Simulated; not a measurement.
MoCp(NO)2H (C5H6MoN2O2), relaxed as a triplet with UKS PBE0-D4/def2-SVP, starting from the PBE0-D4/def2-SVP geometry of the neutral singlet. Force threshold 0.02 eV/Å.

In the def2 sets Mo takes a core potential; there is no spin–orbit coupling. The charge 0 triplet is spin-contaminated (final ⟨S²⟩ up to 2.17, 2.00 for a pure state). The relaxation made no stability test and no search for a lower SCF solution. At PBE0-D4/def2-SVP a singlet of charge 0 lies 0.88 eV below the triplet, each at its own geometry.

Start:

```xyz
16

Mo    0.571    0.663   -0.033
C     0.028   -1.563   -0.663
C    -1.068   -0.720   -1.005
C    -1.609   -0.194    0.198
C    -0.848   -0.712    1.286
C     0.161   -1.555    0.751
H     0.651   -2.122   -1.361
H    -1.435   -0.524   -2.012
H    -2.465    0.476    0.277
H    -1.016   -0.505    2.342
H     0.904   -2.104    1.325
N     0.455    2.285    0.765
O     0.298    3.310    1.287
N     1.441    1.323   -1.478
O     1.942    1.707   -2.453
H     1.989    0.236    0.774
```

(1) Estimate the energy that the relaxation releases and the steps that it takes.

(2) Does the start keep its bonding and symmetry?

(3) Predict the relaxed structure.

Results:

(1) 9.5 kcal/mol, in 8 steps; 66 s on 4 threads of Arm Neoverse V2 on a shared host. No frequencies were taken in this run, so the end may be a saddle point.

(2) By distances, no bond broke or formed. The bond that changes most is Mo1–N14, from 1.81 to 1.86 Å (atoms count from 1). Point group Cs at the start, Cs at the end, both within 0.05 Å.

(3) 
| atom | x (Å) | y (Å) | z (Å) |
| --- | --- | --- | --- |
| Mo1 | 0.450 | 0.761 | -0.129 |
| C2 | 0.051 | -1.495 | -0.687 |
| C3 | -1.092 | -0.723 | -1.018 |
| C4 | -1.635 | -0.196 | 0.197 |
| C5 | -0.825 | -0.646 | 1.270 |
| C6 | 0.229 | -1.428 | 0.722 |
| H7 | 0.698 | -2.019 | -1.388 |
| H8 | -1.493 | -0.571 | -2.019 |
| H9 | -2.523 | 0.429 | 0.284 |
| H10 | -0.963 | -0.408 | 2.323 |
| H11 | 1.016 | -1.921 | 1.289 |
| N12 | 0.371 | 2.268 | 0.951 |
| O13 | 0.245 | 3.169 | 1.695 |
| N14 | 1.505 | 1.166 | -1.601 |
| O15 | 2.143 | 1.326 | -2.575 |
| H16 | 1.824 | 0.289 | 0.686 |
Bond lengths: 5 × C–C 1.42 to 1.43 Å; 5 × C–Mo 2.32 to 2.36 Å; 2 × Mo–N 1.86 Å; 2 × N–O 1.17 Å; 5 × C–H 1.09 Å; 1 × H–Mo 1.67 Å.
